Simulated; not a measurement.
Nudged elastic band run: Cl3H4OPSn

Input file:

```yaml
crystal:
  periodic: [false, false, false]
  atoms:
    - { symbol: Sn, position_ang: [-0.221385, 0.235079, -0.163462] }
    - { symbol: Cl, position_ang: [-0.247525, 0.368627, 2.17596] }
    - { symbol: Cl, position_ang: [1.957737, 0.30933, -0.984242] }
    - { symbol: O, position_ang: [-1.121249, 1.804101, -0.944518] }
    - { symbol: H, position_ang: [-2.053012, 1.861171, -0.679673] }
    - { symbol: Cl, position_ang: [-1.309441, -1.73186, -0.826821] }
    - { symbol: P, position_ang: [2.008382, -3.210887, 1.453233] }
    - { symbol: H, position_ang: [0.830708, -3.340218, 0.654964] }
    - { symbol: H, position_ang: [2.601627, -2.262705, 0.564702] }
    - { symbol: H, position_ang: [1.432655, -2.195937, 2.277856] }
basis:
  gaussian: { orbitals: def2-SVP }
hamiltonian:
  xc: b3lyp
  dispersion: d4
neb:
  order_check: false
  images: 5
  f_tol: 0.05
  max_iterations: 60
  final_atoms:
    - { symbol: Sn, position_ang: [0.49209468, -0.6997309, -0.46252098] }
    - { symbol: Cl, position_ang: [-0.81203185, -0.81646044, 2.89696783] }
    - { symbol: Cl, position_ang: [1.64224517, 0.24411425, -2.29836641] }
    - { symbol: O, position_ang: [-0.24816702, 0.88756915, 0.53070907] }
    - { symbol: H, position_ang: [-0.83224212, 1.45252172, 0.00240167] }
    - { symbol: Cl, position_ang: [-1.38070793, -1.81402256, -1.36960975] }
    - { symbol: P, position_ang: [2.01395989, -1.97707847, 1.07279134] }
    - { symbol: H, position_ang: [1.05500827, -3.02656685, 1.19721405] }
    - { symbol: H, position_ang: [2.66284293, -2.58184448, -0.05319849] }
    - { symbol: H, position_ang: [-0.71450502, 0.16819957, 2.01161066] }
  initial_path:
    images:
      - { positions_ang: [[-0.221385, 0.235079, -0.163462], [-0.247525, 0.368627, 2.17596], [1.957737, 0.30933, -0.984242], [-1.121249, 1.804101, -0.944518], [-2.053012, 1.861171, -0.679673], [-1.309441, -1.73186, -0.826821], [2.008382, -3.210887, 1.453233], [0.830708, -3.340218, 0.654964], [2.601627, -2.262705, 0.564702], [1.432655, -2.195937, 2.277856]] }
      - { positions_ang: [[-0.14854565, 0.15774328, -0.10549522], [-0.16331501, 0.23629584, 2.37405592], [2.06095794, 0.21203275, -0.92233175], [-1.05802302, 1.73862595, -0.83679376], [-1.99850262, 1.69985482, -0.73432162], [-1.25156728, -1.80686143, -0.82160434], [1.82061971, -2.87088522, 1.25269651], [0.77087475, -3.34713834, 0.67720246], [2.60555919, -2.28232477, 0.39483647], [1.24043899, -1.90064188, 2.24975432]] }
      - { positions_ang: [[-0.07570629, 0.08040756, -0.04752844], [-0.07910502, 0.10396469, 2.57215185], [2.16417888, 0.11473549, -0.86042149], [-0.99479703, 1.67315089, -0.72906953], [-1.94399324, 1.53853863, -0.78897023], [-1.19369357, -1.88186285, -0.81638768], [1.63285743, -2.53088343, 1.05216002], [0.71104149, -3.35405868, 0.69944092], [2.60949138, -2.30194453, 0.22497094], [1.04822297, -1.60534677, 2.22165264]] }
      - { positions_ang: [[-0.00286694, 0.00307184, 0.01043835], [0.00510496, -0.02836647, 2.77024777], [2.26739982, 0.01743824, -0.79851124], [-0.93157105, 1.60767584, -0.62134529], [-1.88948385, 1.37722245, -0.84361885], [-1.13581985, -1.95686428, -0.81117102], [1.44509514, -2.19088165, 0.85162353], [0.65120824, -3.36097902, 0.72167939], [2.61342357, -2.3215643, 0.0551054], [0.85600696, -1.31005165, 2.19355096]] }
      - { positions_ang: [[0.16212026, -0.23119574, -0.14721476], [-0.26727397, -0.29106446, 2.81248779], [2.05901494, 0.09299691, -1.29846296], [-0.70376971, 1.36764028, -0.23732717], [-1.53706994, 1.40232221, -0.56161201], [-1.21744921, -1.90925037, -0.99731726], [1.63471672, -2.11961392, 0.92534614], [0.78580825, -3.24950829, 0.88019094], [2.62989669, -2.40832436, 0.01900411], [0.33250297, -0.81730124, 2.13290419]] }
      - { positions_ang: [[0.32710747, -0.46546332, -0.30486787], [-0.53965291, -0.55376245, 2.85472781], [1.85063005, 0.16855558, -1.79841469], [-0.47596836, 1.12760471, 0.14669095], [-1.18465603, 1.42742197, -0.27960517], [-1.29907857, -1.86163646, -1.18346351], [1.82433831, -2.0483462, 0.99906874], [0.92040826, -3.13803757, 1.0387025], [2.64636981, -2.49508442, -0.01709719], [-0.19100103, -0.32455084, 2.07225743]] }
      - { positions_ang: [[0.49209468, -0.6997309, -0.46252098], [-0.81203185, -0.81646044, 2.89696783], [1.64224517, 0.24411425, -2.29836641], [-0.24816702, 0.88756915, 0.53070907], [-0.83224212, 1.45252172, 0.00240167], [-1.38070793, -1.81402256, -1.36960975], [2.01395989, -1.97707847, 1.07279134], [1.05500827, -3.02656685, 1.19721405], [2.66284293, -2.58184448, -0.05319849], [-0.71450502, 0.16819957, 2.01161066]] }
```

Command:

```bash
$ dft run input.yaml --threads 4 --pin off --max-ram 5120MiB --backend cpu --events-out ev --progress --plain --runs-dir out
```

Output, in part (warnings, iteration lines, the closing report on the highest movable image, with atoms numbered from 0):

```
NEB end point (image 0): max|allowed force component| = 1.478e-2 eV/Å (the criterion of neb.relax_end_points is 1.000e-2)
NEB end point (image 6): max|allowed force component| = 1.455e-2 eV/Å (the criterion of neb.relax_end_points is 1.000e-2)
NEB iter   1: max|band force component| = 3.835e1 eV/Å  barrier→ = 7.6037 eV  barrier← = 7.6668 eV  Δτ_max = 0.2000 Å  (196 SCF iters)
NEB iter   2: max|band force component| = 7.693e0 eV/Å  barrier→ = 2.0879 eV  barrier← = 2.1510 eV  Δτ_max = 0.2000 Å  (163 SCF iters)
NEB iter   3: max|band force component| = 3.774e0 eV/Å  barrier→ = 1.6324 eV  barrier← = 1.6954 eV  Δτ_max = 0.1963 Å  (147 SCF iters)
NEB iter   4: max|band force component| = 1.174e0 eV/Å  barrier→ = 1.3176 eV  barrier← = 1.3807 eV  Δτ_max = 0.1997 Å  (145 SCF iters)
NEB iter   5: max|band force component| = 5.058e-1 eV/Å  barrier→ = 1.3588 eV  barrier← = 1.4218 eV  Δτ_max = 0.2000 Å  (144 SCF iters)
NEB iter   6: max|band force component| = 9.822e-1 eV/Å  barrier→ = 1.3380 eV  barrier← = 1.4011 eV  Δτ_max = 0.1017 Å  (144 SCF iters)
NEB iter   7: max|band force component| = 7.625e-1 eV/Å  barrier→ = 1.2638 eV  barrier← = 1.3269 eV  Δτ_max = 0.1001 Å  (145 SCF iters)
NEB iter   8: max|band force component| = 6.218e-1 eV/Å  barrier→ = 1.1334 eV  barrier← = 1.1965 eV  Δτ_max = 0.1004 Å  (146 SCF iters)
NEB iter   9: max|band force component| = 7.839e-1 eV/Å  barrier→ = 1.0436 eV  barrier← = 1.1067 eV  CI = image 2  Δτ_max = 0.2000 Å  (143 SCF iters)
NEB iter  10: max|band force component| = 9.743e-1 eV/Å  barrier→ = 1.1943 eV  barrier← = 1.2573 eV  CI = image 2  Δτ_max = 0.2000 Å  (143 SCF iters)
NEB iter  11: max|band force component| = 1.223e0 eV/Å  barrier→ = 1.6090 eV  barrier← = 1.6721 eV  CI = image 2  Δτ_max = 0.2000 Å  (148 SCF iters)
NEB iter  12: max|band force component| = 7.156e-1 eV/Å  barrier→ = 1.7151 eV  barrier← = 1.7781 eV  CI = image 2  Δτ_max = 0.1712 Å  (145 SCF iters)
NEB iter  13: max|band force component| = 4.394e-1 eV/Å  barrier→ = 1.6543 eV  barrier← = 1.7173 eV  CI = image 2  Δτ_max = 0.1298 Å  (142 SCF iters)
NEB iter  14: max|band force component| = 3.571e-1 eV/Å  barrier→ = 1.6356 eV  barrier← = 1.6987 eV  CI = image 2  Δτ_max = 0.1982 Å  (144 SCF iters)
NEB iter  15: max|band force component| = 2.699e-1 eV/Å  barrier→ = 1.6117 eV  barrier← = 1.6747 eV  CI = image 2  Δτ_max = 0.1245 Å  (141 SCF iters)
NEB iter  16: max|band force component| = 2.764e-1 eV/Å  barrier→ = 1.5935 eV  barrier← = 1.6565 eV  CI = image 2  Δτ_max = 0.0628 Å  (142 SCF iters)
NEB iter  17: max|band force component| = 2.783e-1 eV/Å  barrier→ = 1.5829 eV  barrier← = 1.6460 eV  CI = image 2  Δτ_max = 0.0317 Å  (142 SCF iters)
NEB iter  18: max|band force component| = 2.682e-1 eV/Å  barrier→ = 1.5790 eV  barrier← = 1.6421 eV  CI = image 2  Δτ_max = 0.0318 Å  (142 SCF iters)
NEB iter  19: max|band force component| = 2.339e-1 eV/Å  barrier→ = 1.5752 eV  barrier← = 1.6383 eV  CI = image 2  Δτ_max = 0.0316 Å  (141 SCF iters)
NEB iter  20: max|band force component| = 1.174e-1 eV/Å  barrier→ = 1.5716 eV  barrier← = 1.6347 eV  CI = image 2  Δτ_max = 0.0319 Å  (140 SCF iters)
NEB iter  21: max|band force component| = 6.413e-2 eV/Å  barrier→ = 1.5683 eV  barrier← = 1.6314 eV  CI = image 2  Δτ_max = 0.0628 Å  (145 SCF iters)
NEB iter  22: max|band force component| = 1.338e-1 eV/Å  barrier→ = 1.5623 eV  barrier← = 1.6254 eV  CI = image 2  Δτ_max = 0.0315 Å  (145 SCF iters)
NEB iter  23: max|band force component| = 1.247e-1 eV/Å  barrier→ = 1.5597 eV  barrier← = 1.6227 eV  CI = image 2  Δτ_max = 0.0315 Å  (144 SCF iters)
NEB iter  24: max|band force component| = 1.029e-1 eV/Å  barrier→ = 1.5571 eV  barrier← = 1.6202 eV  CI = image 2  Δτ_max = 0.0315 Å  (146 SCF iters)
NEB iter  25: max|band force component| = 4.193e-2 eV/Å  barrier→ = 1.5547 eV  barrier← = 1.6178 eV  CI = image 2  Δτ_max = 0.0628 Å  (144 SCF iters)
NEB iter  26: max|band force component| = 1.080e-1 eV/Å  barrier→ = 1.5502 eV  barrier← = 1.6133 eV  CI = image 2  Δτ_max = 0.0629 Å  (29 SCF iters)
NEB iter  27: max|band force component| = 1.018e-1 eV/Å  barrier→ = 1.5462 eV  barrier← = 1.6092 eV  CI = image 2  Δτ_max = 0.0631 Å  (144 SCF iters)
NEB iter  28: max|band force component| = 1.481e-1 eV/Å  barrier→ = 1.5423 eV  barrier← = 1.6054 eV  CI = image 2  Δτ_max = 0.0315 Å  (144 SCF iters)
NEB iter  29: max|band force component| = 1.274e-1 eV/Å  barrier→ = 1.5405 eV  barrier← = 1.6036 eV  CI = image 2  Δτ_max = 0.0315 Å  (132 SCF iters)
NEB iter  30: max|band force component| = 1.124e-1 eV/Å  barrier→ = 1.5387 eV  barrier← = 1.6017 eV  CI = image 2  Δτ_max = 0.0315 Å  (139 SCF iters)
NEB iter  31: max|band force component| = 5.622e-2 eV/Å  barrier→ = 1.5369 eV  barrier← = 1.6000 eV  CI = image 2  Δτ_max = 0.0315 Å  (138 SCF iters)
NEB iter  32: max|band force component| = 5.327e-2 eV/Å  barrier→ = 1.5351 eV  barrier← = 1.5982 eV  CI = image 2  Δτ_max = 0.0629 Å  (133 SCF iters)
NEB iter  33: max|band force component| = 5.564e-2 eV/Å  barrier→ = 1.5331 eV  barrier← = 1.5962 eV  CI = image 2  Δτ_max = 0.0481 Å  (139 SCF iters)
NEB iter  34: max|band force component| = 1.155e-1 eV/Å  barrier→ = 1.5318 eV  barrier← = 1.5948 eV  CI = image 2  Δτ_max = 0.0241 Å  (138 SCF iters)
NEB iter  35: max|band force component| = 7.474e-2 eV/Å  barrier→ = 1.5310 eV  barrier← = 1.5941 eV  CI = image 2  Δτ_max = 0.0241 Å  (135 SCF iters)
NEB iter  36: max|band force component| = 6.543e-2 eV/Å  barrier→ = 1.5306 eV  barrier← = 1.5936 eV  CI = image 2  Δτ_max = 0.0241 Å  (125 SCF iters)
NEB iter  37: max|band force component| = 3.266e-2 eV/Å  barrier→ = 1.5303 eV  barrier← = 1.5933 eV  CI = image 2  Δτ_max = 0.0000 Å  (270 SCF iters)
Total energy: -54790.04612298 eV, -2013.4970569925 hartree
Atom 0 at    -0.000430    -0.559233    -0.291421 Å, force    -0.008119    -0.000109    -0.004008 eV/Å
Atom 1 at    -1.131885    -0.471696     2.138008 Å, force     0.006434    -0.001448    -0.000878 eV/Å
Atom 2 at     1.621675    -0.680041    -2.033682 Å, force    -0.003171    -0.000792     0.003132 eV/Å
Atom 3 at    -0.173297     1.408494    -0.271954 Å, force     0.002895     0.000282     0.000205 eV/Å
Atom 4 at    -0.704054     1.654015     0.503966 Å, force    -0.000799    -0.002505     0.001051 eV/Å
Atom 5 at    -1.731727    -1.904535    -1.143250 Å, force     0.002028     0.002075    -0.002100 eV/Å
Atom 6 at     1.650165    -2.055047     1.413801 Å, force     0.017048    -0.010941     0.033186 eV/Å
Atom 7 at     1.362329    -3.001366     0.402885 Å, force    -0.003959    -0.002699    -0.015281 eV/Å
Atom 8 at     2.603748    -1.209728     0.801830 Å, force     0.004598     0.006178    -0.011621 eV/Å
Atom 9 at     0.381973    -1.344162     2.007818 Å, force    -0.016954     0.009958    -0.003687 eV/Å
Dipole moment:     0.441316    -0.328976     0.513717 e Å
```

It converged. The band force fell under the threshold earlier too, but the program's further tests of the path sent the band on. Neighbouring images differ by up to 1.4 eV, so the band resolves the path poorly. A vibrational analysis at the climbing image gives one clearly imaginary mode, 678i cm⁻¹: a first-order saddle point. The orbitals stay closed-shell, which can raise the energy where a bond breaks towards radicals; this wasn't checked here.

Final band (atoms are numbered from 1 in the order of the input):

| image | path coordinate (Å) | energy (eV) | Sn1–Cl2 (Å) | P7–H10 (Å) | Sn1–P7 (Å) |
| --- | --- | --- | --- | --- | --- |
| 0 | 0.00 | 0.00 | 2.34 | 1.43 | 4.41 |
| 1 | 2.24 | 0.15 | 2.36 | 1.43 | 4.20 |
| 2 | 4.47 | 1.53 | 2.68 | 1.57 | 2.81 |
| 3 | 5.71 | 0.30 | 3.48 | 2.35 | 2.54 |
| 4 | 6.95 | 0.23 | 3.74 | 2.87 | 2.54 |
| 5 | 8.19 | 0.15 | 3.79 | 3.22 | 2.52 |
| 6 | 9.42 | -0.06 | 3.61 | 3.60 | 2.51 |

The run took 7.6 min on 4 threads of Arm Neoverse V2, with other jobs on the host, peak memory 0.42 GiB.
